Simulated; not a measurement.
Reactions of C₂H₉BN₂, SMILES `BNCCN`.

Computed with an electronic-structure code on PBE0-D4/def2-TZVP structures; ΔE is electronic, products minus reactants. CCSD(T)/CBS is the MP2 limit (def2-TZVPP, def2-QZVPP) plus CCSD(T) − MP2 in def2-TZVPP, frozen cores. This one scheme is used for every species. For As, Ga outer-core shells are correlated without core-valence functions, which leaves a few kJ/mol of doubt a bond. Scalar relativity is left out up to krypton. One conformer a species, not always the lowest. Close contacts that the SMILES don't draw, and that count in the energies: H···B 1.36 Å in `B[As](C)[SiH3]`.

```
                                                reaction  MP2/CBS(def2) (eV)
        `BNCCN` + `O[SiH](O)F` → `B[Si](O)(O)F` + `NCCN`                2.09
             `BNCCN` + `OB[SiH3]` → `BOB[SiH3]` + `NCCN`                0.58
    `BNCCN` + `C[AsH][SiH3]` → `B[As](C)[SiH3]` + `NCCN`                1.11
                           `BNCCN` + H₂S → `NCCS` + `BN`               -0.17
                     `BNCCN` + `N=CF` → `BN=CF` + `NCCN`                0.54
             `BNCCN` + `C[SiH2]F` → `BC[SiH2]F` + `NCCN`                1.53
       `BNCCN` + `C[SiH](C)CO` → `B[SiH](C)CO` + `CNCCN`                2.76
`BNCCN` + `[SiH3][GaH][SH]` → `B[S][GaH][SiH3]` + `NCCN`                0.80
                      `BNCCN` + CH₃OH → `BNCOC` + CH₃NH₂                0.40
              `BNCCN` + `[ZnH2]` → `N[CH2][ZnH]` + `BNC`                0.09
```

(1) Give the CCSD(T)/CBS values in the same order. (Best estimate.)

Largest T1 diagnostic: 0.016, for `[ZnH2]`.

## Answers

(1) The calculation gave: 2.01, 0.57, 1.22, -0.12, 0.55, 1.52, 2.65, 0.82, 0.36, 0.13 eV.

Wall-clock times of runs on species here (3 to 15 atoms): PBE0-D4/def2-TZVPP single point (26 runs), 0.25 to 6 s each on 2 to 4 threads; PBE0-D4/def2-TZVP vibrational analysis (22 runs), 2.9 s to 2.6 min each on 2 to 4 threads, plus one NVIDIA H100 GPU for one of the runs. They ran on various AMD EPYC, Arm Neoverse and Intel Xeon processors (where recorded). Some hosts and some GPUs were shared, and the program was a development build.
